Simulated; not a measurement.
Rn69+, 17 electrons, occupied as [Ne] 3s2 3p5 (the NIST ground configuration). Calculated with a radial shooting solver on a logarithmic mesh with Libxc functionals: Dirac Kohn-Sham, relativistic LDA (MacDonald-Vosko exchange, VWN5 correlation), spin-unpolarised, spherical densities, finite nucleus; open shells fill j = l - 1/2 first; Fermi nuclear charge, rms radius 5.6915 fm.

Unscreened Slater integrals over Kohn-Sham orbitals (hartree). Large and small components are both included.

\begin{tabular}{lr}
integral & value \\ \hline
F0(3p3/2,3p3/2) & 5.7424 \\
F2(3p3/2,3p3/2) & 2.8387 \\
F0(3p3/2,3p1/2) & 6.0003 \\
G2(3p3/2,3p1/2) & 2.8187 \\
F0(3p3/2,3s1/2) & 5.8014 \\
G1(3p3/2,3s1/2) & 3.7278 \\
F0(3p3/2,2p3/2) & 7.5997 \\
F2(3p3/2,2p3/2) & 2.0254 \\
G0(3p3/2,2p3/2) & 0.81958 \\
G2(3p3/2,2p3/2) & 0.89948 \\
F0(3p1/2,3p1/2) & 6.3163 \\
F0(3p1/2,3s1/2) & 6.0703 \\
G1(3p1/2,3s1/2) & 3.7066 \\
F0(3p1/2,2p3/2) & 8.2148 \\
G2(3p1/2,2p3/2) & 0.90911 \\
F0(3s1/2,3s1/2) & 5.8777 \\
F0(3s1/2,2p3/2) & 7.6539 \\
G1(3s1/2,2p3/2) & 0.79422 \\
F0(2p3/2,2p3/2) & 15.201 \\
F2(2p3/2,2p3/2) & 7.2290 \\
\end{tabular}

The calculation behind this took 0.05 s on one thread (processor not recorded).
